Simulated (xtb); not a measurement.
xtb input:

```bash
xtb mol.xyz --gfn 2 --ohess tight --chrg 0 --uhf 0
```
mol.xyz:
```
18

C      2.73009666     0.12705619    -0.02138383
C      1.46114304    -0.36906650     0.47577370
C      0.28501581     0.31595907    -0.18460120
C     -1.07025342    -0.26713288     0.30212897
C     -2.27331864     0.43243579    -0.40218212
O     -3.50827343    -0.10076053     0.08853468
H      2.83908777     0.07013964    -1.09428517
H      3.58564084    -0.31661907     0.48639928
H      2.84957628     1.24487519     0.22695111
H      1.35019087    -0.29761538     1.53864533
H      1.42083573    -1.49914037     0.23042182
H      0.28536840     0.15435468    -1.33410114
H      0.29241150     1.33598761    -0.00419496
H     -1.15882468    -0.19106873     1.37299702
H     -1.15628128    -1.32800848     0.07892280
H     -2.25809533     0.32146149    -1.42543976
H     -2.29743648     1.52847362    -0.12421241
H     -3.44829791    -1.11494358    -0.10449289
```

Problem. What final total energy does it print?

Solution. -20.88721 Eh (GFN2-xTB).
